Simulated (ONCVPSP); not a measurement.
**selenium: ONCV pseudisation with PBE, scalar-relativistic reference atom.**

Input for ONCVPSP 4.0.1:

```
# ATOM AND REFERENCE CONFIGURATION
# atsym  z   nc   nv     iexc    psfile
  Se 34.00    6    2        4      upf
#
#   n    l    f
    1    0    2.00
    2    0    2.00
    2    1    6.00
    3    0    2.00
    3    1    6.00
    3    2   10.00
    4    0    2.00
    4    1    4.00
#
# PSEUDOPOTENTIAL AND OPTIMIZATION
# lmax
    2
#
#   l,   rc,      ep,       ncon, nbas, qcut
    0    1.45    0.00    5   10    5.80
    1    1.40    0.00    4    9    6.00
    2    1.35    0.08    4    7    7.40
#
# LOCAL POTENTIAL
# lloc, lpopt,  rc(5),   dvloc0
    4    3    1.10    0.00
#
# VANDERBILT-KLEINMAN-BYLANDER PROJECTORs
# l, nproj, debl
    0    3    3.30
    1    1    2.90
    2    2    0.70
#
# MODEL CORE CHARGE
# icmod, fcfact, rcfact
    3    5.00    1.00
#
# LOG DERIVATIVE ANALYSIS
# epsh1, epsh2, depsh
   -2.00    5.00    0.02
#
# OUTPUT GRID
# rlmax, drl
    6.00    0.01
#
# TEST CONFIGURATIONS
# ncnf
    4
# nvcnf
#   n    l    f
    2
    4    0    2.00
    4    1    3.00
#
    2
    4    0    2.00
    4    1    2.00
#
    2
    4    0    2.00
    4    1    1.00
#
    2
    4    0    2.00
    4    1    3.50
#
```

Command:

```bash
oncvpsp.x < Se.dat > Se.out
```

Resulting log (shortened: citation, most of the input echo, consistency checks and plot data are left out):

```
ONCVPSP  (Optimized Norm-Conservinng Vanderbilt PSeudopotential)
scalar-relativistic version 4.0.1

#   n    l    f        energy (Ha)
    1    0    2.00    -4.5955541E+02
    2    0    2.00    -5.9063462E+01
    2    1    6.00    -5.1949331E+01
    3    0    2.00    -7.8464607E+00
    3    1    6.00    -5.6219110E+00
    3    2   10.00    -1.9523039E+00
    4    0    2.00    -6.3530042E-01
    4    1    4.00    -2.3929200E-01

Reference configufation results
  iterations    24
  all-electron total energy (Ha)   -2.42996348D+03

Begin loop to  construct optimized pseudo wave functions
and semi-local pseudopoentials for all angular momenta

   Wellstate for l =  0  n =  6
     eigenvalue =   2.6647
     asymptotic potential =   3.1647
     half-point radius =  3.2321

   Wellstate for l =  0  n =  7
     eigenvalue =   5.9647
     asymptotic potential =   6.4647
     half-point radius =  2.9887

Calculating optimized projector #   1

 for l=   0

    Fraction of norm inside rc  0.327248
    Optimizing pswf for qcut=   5.81 a_B^-1,  ecut=  16.87 Ha
    Residual kinetic energy error=  1.27D-04 Ha

    Energy error per electron        Cutoff
         Ha          eV             Ha
         0.01000     0.27211        8.56
         0.00100     0.02721       11.70
         0.00010     0.00272       32.99
         0.00001     0.00027      133.87

Calculating optimized projector #   2

 for l=   0

    Fraction of norm inside rc  0.088538
    Optimizing pswf for qcut=   5.81 a_B^-1,  ecut=  16.87 Ha
    Residual kinetic energy error=  2.43D-03 Ha

    Energy error per electron        Cutoff
         Ha          eV             Ha
         0.01000     0.27211       13.55
         0.00100     0.02721       18.84
         0.00010     0.00272       49.95
         0.00001     0.00027      167.13

Calculating optimized projector #   3

 for l=   0

    Fraction of norm inside rc  0.060234
    Optimizing pswf for qcut=   5.81 a_B^-1,  ecut=  16.87 Ha
    Residual kinetic energy error=  9.21D-03 Ha

    Energy error per electron        Cutoff
         Ha          eV             Ha
         0.01000     0.27211       16.79
         0.00100     0.02721       23.11
         0.00010     0.00272       75.85
         0.00001     0.00027      210.61

Calculating optimized projector #   1

 for l=   1

    Fraction of norm inside rc  0.147855
    Optimizing pswf for qcut=   5.99 a_B^-1,  ecut=  17.94 Ha
    Residual kinetic energy error=  1.95D-04 Ha

    Energy error per electron        Cutoff
         Ha          eV             Ha
         0.01000     0.27211        3.04
         0.00100     0.02721       10.24
         0.00010     0.00272       58.09
         0.00001     0.00027      137.13

   Wellstate for l =  2  n =  4
     eigenvalue =   0.0800
     asymptotic potential =   0.5800
     half-point radius = 17.7245

   Wellstate for l =  2  n =  5
     eigenvalue =   0.7800
     asymptotic potential =   1.2800
     half-point radius =  5.6005

Calculating optimized projector #   1

 for l=   2

    Fraction of norm inside rc  0.003187
    Optimizing pswf for qcut=   7.41 a_B^-1,  ecut=  27.49 Ha
    Residual kinetic energy error=  8.32D-04 Ha

    Energy error per electron        Cutoff
         Ha          eV             Ha
         0.01000     0.27211        8.73
         0.00100     0.02721       26.54
         0.00010     0.00272       82.04
         0.00001     0.00027       99.37

Calculating optimized projector #   2

 for l=   2

    Fraction of norm inside rc  0.040310
    Optimizing pswf for qcut=   7.41 a_B^-1,  ecut=  27.49 Ha
    Residual kinetic energy error=  4.16D-03 Ha

    Energy error per electron        Cutoff
         Ha          eV             Ha
         0.01000     0.27211       21.54
         0.00100     0.02721      107.23
         0.00010     0.00272      131.31
         0.00001     0.00027      179.24

Construct Vanderbilt / Kleinmman-Bylander projectors

B matrix Hermiticity error, ll=   0
   1   2   -2.5646E-04
   1   3    4.7625E-04
   2   3    1.8909E-04

  Orthonormal projector coefficients -1.1180E+01  8.6360E+00  3.9612E+00

B matrix Hermiticity error, ll=   2
   1   2    4.6389E-06

  Orthonormal projector coefficients -2.3878E+01  6.7766E+00

Model core correction analysis
  based on d2Exc/dn_idn_j

d2excae - all-electron derivatives

   -3.067197D-02   -2.425275D-02
   -2.425274D-02   -2.415246D-02

d2excps - pseudofunction derivatives with no core correction

   -3.763718D-02   -2.733399D-02
   -2.733602D-02   -2.532207D-02

rms 2nd derivative error    4.149785E-03

rmatch, rhocmatch    1.2395    1.6064

Teter function model core charge with specified parameters

d2excps - pseudofunction derivatives with core correction

   -3.600414D-02   -2.659400D-02
   -2.659597D-02   -2.504638D-02

rms 2nd derivative error    3.170303E-03

Pseudoatom total energy   -9.335142

Diagnostic tests using Vanderbilt-Kleinman-Bylander pseudopotentials
  1 or more projectors used as specified by nproj input data

   l    rcore       rmatch      e in        delta e   norm test  slope test

   0   1.4568271   1.5010595  -0.6353004  -0.0000023   1.0000629   0.9995214
run_diag: lschvkbbe ERROR   2   1   0  60  2.66469957E+00  2.34822961E+00
   0   1.4568271   1.5010595   2.6646996  -0.3164700   0.1362866   0.2781668
run_diag: lschvkbbe ERROR   3   2   0  60  5.96469957E+00  5.31822961E+00
   0   1.4568271   1.5010595   5.9646996  -0.6464700   0.5232885   0.3889166

   1   1.4054653   1.4481383  -0.2392920   0.0000053   1.0000127   1.0000026

   2   1.3559143   1.3970828   0.0800000   0.0000250   1.0003217   1.0003217
   2   1.3559143   1.3970828   0.7800000   0.0000403   1.0002138   1.0002138

 Testing for bound ghosts
   n   l    E NL Schr. Eq   E Basis Diag.   E Cutoff

       0                       -7.986957    262.22  WARNING - GHOST(-)
   1   0       -0.635303       -0.627640    262.22

   2   1       -0.239287       -0.195130    151.80

       2                       -1.834074    137.90  WARNING - GHOST(-)

 Testing for highly-localized positive-energy ghosts
       l    <radius>/rc     E Basis Diag.   E Cutoff

Test configuration 0

   n   l     f        eae           eps        diff
   1   0  2.0000 -459.55540933
   2   0  2.0000  -59.06346228
   2   1  6.0000  -51.94933099
   3   0  2.0000   -7.84646070
   3   1  6.0000   -5.62191104
   3   2 10.0000   -1.95230395
   4   0  2.0000   -0.63530042   -0.63530276   -2.34D-06
   4   1  4.0000   -0.23929200   -0.23928673    5.27D-06

    Total energies and differences
      AE_ref= -2.42996348D+03  AE_tst= -2.42996348D+03  dif=  0.00D+00
      PS_ref= -9.33514183D+00  PS_tst= -9.33514183D+00  dif= -2.13D-14
      PSP excitation error=  2.13D-14

Test configuration 1

   n   l     f        eae           eps        diff
   1   0  2.0000 -459.94626711
   2   0  2.0000  -59.45124352
   2   1  6.0000  -52.33751397
   3   0  2.0000   -8.23244357
   3   1  6.0000   -6.00783338
   3   2 10.0000   -2.33760164
   4   0  2.0000   -0.98705246   -0.98698436    6.81D-05
   4   1  3.0000   -0.56618812   -0.56621842   -3.03D-05

    Total energies and differences
      AE_ref= -2.42996348D+03  AE_tst= -2.42956493D+03  dif=  3.99D-01
      PS_ref= -9.33514183D+00  PS_tst= -8.93653223D+00  dif=  3.99D-01
      PSP excitation error= -5.99D-05

Test configuration 2

   n   l     f        eae           eps        diff
   1   0  2.0000 -460.40626776
   2   0  2.0000  -59.90500246
   2   1  6.0000  -52.79205652
   3   0  2.0000   -8.68249154
   3   1  6.0000   -6.45771085
   3   2 10.0000   -2.78616712
   4   0  2.0000   -1.38307407   -1.38307594   -1.88D-06
   4   1  2.0000   -0.93578866   -0.93612694   -3.38D-04

    Total energies and differences
      AE_ref= -2.42996348D+03  AE_tst= -2.42881713D+03  dif=  1.15D+00
      PS_ref= -9.33514183D+00  PS_tst= -8.18846523D+00  dif=  1.15D+00
      PSP excitation error= -3.34D-04

Test configuration 3

psatom: WARNING lschvkbb convergence error n,l,iter=   1   0  48
ea(ii),et,emin,emax -1.658057E+00 -1.685478E+00 -1.685478E+00 -1.685478E+00
run_config: WARNING for fully non-local PS atom, stg. 1
 WARNING no output for configuration 4

Test configuration 4

   n   l     f        eae           eps        diff
   1   0  2.0000 -459.74127619
   2   0  2.0000  -59.24815080
   2   1  6.0000  -52.13417662
   3   0  2.0000   -8.03046385
   3   1  6.0000   -5.80589545
   3   2 10.0000   -2.13605401
   4   0  2.0000   -0.80469483   -0.80464866    4.62D-05
   4   1  3.5000   -0.39655699   -0.39654596    1.10D-05

    Total energies and differences
      AE_ref= -2.42996348D+03  AE_tst= -2.42980510D+03  dif=  1.58D-01
      PS_ref= -9.33514183D+00  PS_tst= -9.17674835D+00  dif=  1.58D-01
      PSP excitation error= -1.97D-05
```

Note: ghosts flagged at negative energy: s at -217.3 eV, d at -49.9 eV; no localised positive-energy state flagged. A true bound ghost makes a file unfit for plane-wave use.

The run took about 5.9 s on one core of a shared server CPU.
